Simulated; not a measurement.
A set of 12 reactions (hydrogenolysis), with CCSD(T)/CBS values in kJ/mol:

```csv
reaction,ΔE
`B[SiH2]C#N` + H₂ → `N#C[SiH3]` + BH₃,-32.7
`N[SiH]([SeH])Br` + H₂ → `[SeH][SiH2]Br` + NH₃,45.4
`FBC[CH2][AlH2]` + H₂ → `C[CH2][AlH2]` + `BF`,-10.7
`[CH3][Zn][NH2]` + H₂ → `[NH2][ZnH]` + CH₄,-37.1
`[SiH3]O[SiH2]BS` + H₂ → `[SiH3]O[SiH3]` + `BS`,-25.3
`O/C([SiH3])=C/[SiH3]` + H₂ → `O/C=C/[SiH3]` + SiH₄,-36.4
`BB(Cl)OC` + H₂ → `COBCl` + BH₃,-35.4
`C[O][Sb]([SiH3])[O]C` + H₂ → `C[O][SbH][SiH3]` + CH₃OH,10.7
`CN1B[SiH]1C` + H₂ → `CN1B[SiH2]1` + CH₄,-24.5
`ClC1=CCOC1` + H₂ → `C1=CCOC1` + HCl,-77.0
`[CH3][In]([Cl])[SeH]` + H₂ → H₂Se + `[CH3][InH][Cl]`,101.9
`CB/C(F)=C\O` + H₂ → `BC` + `O/C=C\F`,9.9
```

Gas-phase electronic energies from the program, PBE0-D4/def2-TZVP geometries. CBS: MP2 limit from def2 TZ/QZ plus the TZ coupled-cluster correction, frozen cores. This one scheme is used for every species. Double bonds are as drawn, so ΔE can hold a change between cis and trans. Functionals use def2-TZVPP. B3LYP here is the variant with VWN-RPA as its local correlation; programs differ in this. def2 core potentials past Kr. For Br, In, Sb, Se outer-core shells are correlated without core-valence functions, which leaves a few kJ/mol of doubt a bond. Scalar relativity is left out up to krypton. Each species was taken in one conformer, which may not be the lowest.

**Question.** Give the mean, mean absolute and largest difference (level minus CCSD(T)/CBS, kJ/mol) for: PBE0-D4, B3LYP-D4, ωB97M-V, B2PLYP, PBE, r2SCAN, PBE0, SCS-MP2/def2-TZVPP, CCSD/def2-TZVPP, CCSD(T)/def2-TZVPP, HF/def2-QZVPP, MP2/def2-QZVPP, HF/CBS(def2), MP2/CBS(def2). (Best estimate.)

**Answer.** Computed: 
```csv
level,mean,mean absolute,largest
PBE0-D4,0.4,5.4,-12.2
B3LYP-D4,-0.7,3.1,-8.2
ωB97M-V,-2.4,3.4,-10.5
B2PLYP,-5.9,5.9,-9.8
PBE,0.8,7.2,10.9
r2SCAN,2.6,5.1,11.3
PBE0,-4.8,6.2,-19.6
SCS-MP2/def2-TZVPP,-4.5,4.9,-10.5
CCSD/def2-TZVPP,-8.9,8.9,-15.4
CCSD(T)/def2-TZVPP,-3.4,3.4,-7.8
HF/def2-QZVPP,-28.4,28.4,-40.7
MP2/def2-QZVPP,4.0,5.0,9.3
HF/CBS(def2),-28.3,28.3,-40.9
MP2/CBS(def2),5.5,5.8,12.9
```

The largest T1 diagnostic in the set is 0.016, for `[NH2][ZnH]` (customary mark 0.02).

CCSD(T)/CBS is a level of theory with its own doubt, and the functionals carry their triple-zeta basis error, so these figures describe this set and don't rank the functionals.

Wall-clock times of runs on species here (2 to 15 atoms): PBE0-D4/def2-TZVPP single point (35 runs), 0.05 to 11 s each on 2 to 4 threads, plus one NVIDIA H100 GPU for one of the runs; wB97M-V/def2-TZVPP single point (35 runs), 0.15 to 17 s each on 2 to 4 threads, plus one NVIDIA H100 GPU for one of the runs; PBE0-D4/def2-TZVP relaxation (35 runs), 0.15 to 76 s each on 2 to 4 threads, plus one NVIDIA H100 GPU for one of the runs; PBE0-D4/def2-TZVP vibrational analysis (30 runs), 0.15 s to 3.4 min each on 2 to 4 threads, plus one NVIDIA H100 GPU for one of the runs. They ran on various AMD EPYC, Arm Neoverse and Intel Xeon processors (where recorded). Some hosts and some GPUs were shared, so the times are rough. The program was a development build.
